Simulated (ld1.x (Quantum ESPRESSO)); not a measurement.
# plutonium (Pu): ultrasoft pseudisation with PBEsol, non-relativistic reference atom.

- Element: plutonium
- Generator: ld1.x (Quantum ESPRESSO) 7.5
- Type: ultrasoft
- Functional: PBEsol
- Relativity: non-relativistic
- Frozen core: [Rn]
- Valence charge: 8
- Reference configuration: 5f5 6d0 7s0 7p0 (charge +3)
- Partial waves: 7s (bound, empty): rcut 3.00, rcutus 4.00 bohr; 7s channel at -1.1 Ry: rcut 3.00, rcutus 4.00 bohr; 7p (bound, empty): rcut 2.95, rcutus 3.25 bohr; 7p channel at 2.1 Ry: rcut 2.95, rcutus 3.25 bohr; 6d (bound, empty): rcut 2.05, rcutus 2.50 bohr; 6d channel at -1.4 Ry: rcut 2.05, rcutus 2.50 bohr; 5f (bound): rcut 0.85, rcutus 0.95 bohr; 5f channel at 1.05 Ry: rcut 0.85, rcutus 0.95 bohr
- Local potential: all-electron potential smoothed inside 1.30 bohr (lloc = -1)
- Core correction: Bessel-smoothed model core inside 0.60 bohr
- Augmentation charge: built from norm-conserving waves at rcut, not smoothed further

All-electron outer shells of the reference configuration (PBEsol, non-relativistic, ld1.x):

| shell | level (eV) | outermost node (bohr) | outermost maximum (bohr) |
| --- | --- | --- | --- |
| 6s | -60.12 | 0.85 | 1.48 |
| 6p | -45.31 | 0.90 | 1.62 |
| 5f | -34.87 | 0.41 | 0.93 |
| 6d | -23.84 | 1.01 | 2.05 |
| 7s | -19.51 | 1.89 | 3.34 |
| 7p | -15.60 | 2.10 | 3.79 |

Problem. Does the potential have ghost states?

Solution. Ghost states, extra bound levels that the all-electron valence spectrum of the same l lacks: p at -218.7 eV, p at -16.2 eV (s not tested). A true bound ghost makes a file unfit for plane-wave use.

Problem. Is the overlap operator S = 1 + Σ q|β⟩⟨β| positive definite (Bessel basis up to 400 Ry)?

Solution. No: its lowest eigenvalue is -1.419, in the s channel, so the generalised eigenproblem breaks down once the basis is large enough.

Test run stopped at test 1 of 7 (problems with find_qi).

Its overlap operator is not positive definite in a basis up to 400 Ry (lowest eigenvalue s -1.42), so the file is unfit for use: the generalised eigenproblem breaks down once the basis is large enough, and its test numbers describe a broken file.

Run time: the calculation behind this took 1.1 s (wall time) on one thread (processor not recorded).
